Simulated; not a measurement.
`CBN[SiH2]C` + H₂ → `BN[SiH2]C` + CH₄ at 700 K and 1 bar (hydrogenolysis of a B–C bond).

Computed with an electronic-structure code on PBE0-D4/def2-TZVP structures; ΔE is electronic, products minus reactants. CBS: MP2 limit from def2 TZ/QZ plus the TZ coupled-cluster correction, frozen cores. This one scheme is used for every species. Each species was taken in one conformer, which may not be the lowest.

```
     species  CCSD(T)/CBS energy (Eh)  H − E (kJ/mol)  S (J/(mol·K))
`CBN[SiH2]C`               -450.78607           415.3          515.1
          H₂                 -1.17544            46.8          155.3
 `BN[SiH2]C`               -411.50828           322.3          454.5
         CH₄                -40.46206           145.9          224.0
```

H − E and S are ideal-gas, rigid-rotor, harmonic terms from PBE0-D4/def2-TZVP, for one conformer and one mirror image of each species. For small species the MP2-based limit differs from directly extrapolated CCSD(T) by up to some mEh (0.8 for H₂); such offsets cancel only in part. 1 Eh = 2625.50 kJ/mol, R = 8.31446 J/(mol·K).

Q: By hand: ΔE, ΔH, ΔS and ΔG.

A: ΔE = (-411.50828) + (-40.46206) − (-450.78607) − (-1.17544) = -0.00883 Eh = -23.2 kJ/mol. Δ(H − E) = 322.3 + 145.9 − 415.3 − 46.8 = 6.1, so ΔH = -17.1 kJ/mol. ΔS = 454.5 + 224.0 − 515.1 − 155.3 = 8.1 J/(mol·K). ΔG = -17.1 − 700 × (8.1)/1000 = -22.8 kJ/mol.

Q: By hand: the equilibrium constant, and the temperature at which ΔG would vanish if ΔH and ΔS stayed fixed.

A: log₁₀ K = −ΔG/(RT ln 10) = 1.7. ΔH and −TΔS have one sign here, so there is no such temperature.

The number of gas molecules stays the same, so ΔS is small and ΔH decides. A doubt of 5 kJ/mol in ΔE shifts log₁₀ K by 0.4 here. Other conformers and mirror images would add mixing entropy, several J/(mol·K) or more a flexible species. Modes under 60 cm⁻¹, often nearly free rotors, make the harmonic entropy too high. These are equilibria of isolated gas molecules and say nothing of rates. Largest T1 diagnostic: 0.012 (customary marks: 0.02 for closed shells, 0.045 for open ones).

ΔS is within the doubt of such terms, so its sign, and with it that verdict, could turn.

Wall times of runs on species here (2 to 15 atoms): PBE0-D4/def2-TZVP relaxation (4 runs), 0.15 to 37 s each; PBE0-D4/def2-TZVP vibrational analysis (4 runs), 0.15 s to 3.8 min each. They ran on 2 to 4 threads of Arm Neoverse V2 (where recorded). Some hosts were shared, so the times are rough. The program was a development build.
